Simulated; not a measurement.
A made-up structure of C₃H₃B, singlet:

```
7
angstrom
B 0.7848 -0.3260 2.5108
C 0.6207 -0.4381 1.1210
C 0.4058 0.2374 -0.0742
C -0.7056 -0.0203 -0.8121
H 0.7860 -1.4002 0.7080
H -1.5102 -0.6153 -0.3961
H -0.7880 0.3061 -1.8437
```

It is relaxed with PBE-D4/def2-SVP and then PBE0-D4/def2-TZVP. Atoms count as bonded within 1.22 times the sum of their covalent radii (H–H: 0.88 Å). The end point is not checked to be a true minimum.

Question: Does its bonding change? (A judgement: the text doesn't fix the answer.)

Answer: By the calculation: Yes. Formed: B1–C3, B1–C4; broken: none.

Where it ends: The first stage lowers the energy by 4.15 eV in 27 steps. It ends as C₃H₃B ([CH]1[B]2[CH2][C]12):
```tsv
atom	x (Å)	y (Å)	z (Å)
B1	-0.0280	0.1871	0.9713
C2	0.8893	-0.9351	0.9396
C3	0.2213	-0.9274	-0.2213
C4	-0.7780	0.1759	-0.3612
H5	1.6525	-1.5401	1.3939
H6	-1.8175	-0.1382	-0.3921
H7	-0.5463	0.9213	-1.1166
```

Labels in which every atom is bracketed show which atoms are joined, not bond orders.

For scale, one of the runs: PBE0-D4/def2-TZVP relaxation, 142 basis functions, launched by `dft run in.yaml --threads 2 --pin off --events-out ev --progress --plain --max-ram 4352MiB`. Hardware: 2 CPU threads of an Arm Neoverse V1, shared host. Wall time about 19 s.
